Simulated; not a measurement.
Consider the redistribution: `[CH3][Zn][CH2]F` + `N=COBN` → `[CH3][Zn][O]C=N` + `NBCF`.

Gas-phase electronic energies from the program, PBE0-D4/def2-TZVP geometries. CCSD(T)/CBS is the MP2 limit (def2-TZVPP, def2-QZVPP) plus CCSD(T) − MP2 in def2-TZVPP, frozen cores. Functionals use def2-TZVPP. Scalar relativity is left out up to krypton. Each species was taken in one conformer, which may not be the lowest.

```tsv
level	ΔE (kJ/mol)
PBE-D4	11.8
ωB97X-V	9.5
ωB97M-V	14.3
CCSD/CBS(def2)	7.4
```

Q: What does CCSD(T)/CBS give? (Estimate.)

A: the program gave: +8.1 kJ/mol. The listed levels differ from it by 3.7, 1.4, 6.2, -0.7 kJ/mol.

Largest T1 diagnostic among the species: 0.016.

In def2-TZVPP, CCSD(T) changes the Hartree–Fock value by +6.2 kJ/mol (the triples alone add +0.7 kJ/mol) and MP2 changes it by +7.3 kJ/mol.

CCSD(T)/CBS has its own doubt, a few kJ/mol, so smaller differences from it don't rank the levels.

Wall times of runs on species here: PBE0-D4/def2-TZVP vibrational analysis (3 runs), 1.7 to 3 min each. They ran on 2 to 4 threads of Arm Neoverse V1 or Arm Neoverse V2. Shared hosts; development build.
